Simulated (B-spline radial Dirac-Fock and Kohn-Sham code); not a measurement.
## What relativity does to the binding energies of Fr⁵⁴⁺

System: the Fr⁵⁴⁺ ion, configuration [Ar] 3d10 4s2 4p3.

Both columns are ΔSCF binding energies of the configuration average from a radial finite-basis atomic code: non-relativistic Hartree-Fock with a point nucleus, and Dirac-Fock with a finite nucleus and the Coulomb interaction alone, averaged over the two j levels with weights 2j+1.

| shell | Hartree-Fock (eV) | Dirac-Fock (eV) | shift (eV) | shift (%) |
| --- | --- | --- | --- | --- |
| 1s | 92990.1 | 104819.4 | +11829.24 | +12.72 |
| 2s | 18502.0 | 21768.6 | +3266.64 | +17.66 |
| 3s | 6677.5 | 7566.1 | +888.59 | +13.31 |
| 3d | 5954.9 | 5962.2 | +7.32 | +0.12 |
| 4s | 3312.0 | 3631.6 | +319.62 | +9.65 |
| 4p | 3199.9 | 3339.4 | +139.46 | +4.36 |

Relativity binds 1s, 2s, 3s, 3d, 4s, 4p more strongly, among those listed most of all 2s in relative terms.

Values without a named source are computed, but for edge energies of neutral atoms, which are taken from tables.
